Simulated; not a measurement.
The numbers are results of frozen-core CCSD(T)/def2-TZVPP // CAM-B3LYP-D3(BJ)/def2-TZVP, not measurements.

Input:
```yaml
crystal:
  periodic: [false, false, false]
  atoms:
    - { symbol: Ge, position_ang: [0.747045, 0.01498, -0.121558] }
    - { symbol: Ge, position_ang: [-1.443287, -0.241912, -1.001435] }
    - { symbol: H, position_ang: [1.804948, -1.097037, -0.225412] }
    - { symbol: H, position_ang: [1.239492, 1.035675, 0.917417] }
    - { symbol: H, position_ang: [-1.819813, 1.074802, -0.202875] }
    - { symbol: H, position_ang: [-0.528386, -0.786507, 0.633861] }
basis:
  gaussian: { orbitals: def2-TZVPP }
correlation:
  method: ccsd_t
```

Output:

```
WARN dft: RAYON_NUM_THREADS=2 ignored (pool sized by the plan → 2); use --threads N
Functional definition: HF
942 factors; integrals over basis functions are off by at most 1.0e-3 eV
mean field evaluation 1: about -113008.0713 eV, gradient 1.2e1 eV
mean field evaluation 2: about -113008.1782 eV, gradient 1.2e1 eV
mean field evaluation 4: about -113008.9832 eV, gradient 2.6e0 eV
mean field evaluation 8: about -113008.9997 eV, gradient 1.3e-1 eV
mean field evaluation 16: about -113008.7777 eV, gradient 4.6e0 eV
mean field -113008.99991945 eV, -4153.0041467885 hartree, gradient 1.6e-6 eV, S^2 0.000000; 0 other end points of the search recorded, 0 dependent functions left out
18 core orbitals not correlated
reference -113008.99991945 eV, -4153.0041467885 hartree; 16, 16 occupied and 118, 118 virtual orbitals, 942 factors
second order -13.88686392 eV of doubles, -0.00000000 eV of singles
cycle   1  -13.85123970 eV  change    3.6e-2 eV  update   1.0e-1
cycle   2  -14.42052547 eV  change   -5.7e-1 eV  update   3.1e-2
cycle   3  -14.45974576 eV  change   -3.9e-2 eV  update   1.4e-2
cycle   4  -14.45390061 eV  change    5.8e-3 eV  update   3.6e-3
cycle   5  -14.45398638 eV  change   -8.6e-5 eV  update   1.2e-3
cycle   6  -14.45338075 eV  change    6.1e-4 eV  update   4.6e-4
cycle   7  -14.45340805 eV  change   -2.7e-5 eV  update   1.9e-4
cycle   8  -14.45347979 eV  change   -7.2e-5 eV  update   7.9e-5
cycle   9  -14.45346583 eV  change    1.4e-5 eV  update   3.0e-5
perturbative correction -0.56610245 eV, -0.0208038814 hartree
Total energy: -113024.01948774 eV, -4153.5561057424 hartree
```

Cost: about 2.2 core-minutes (a rough figure).
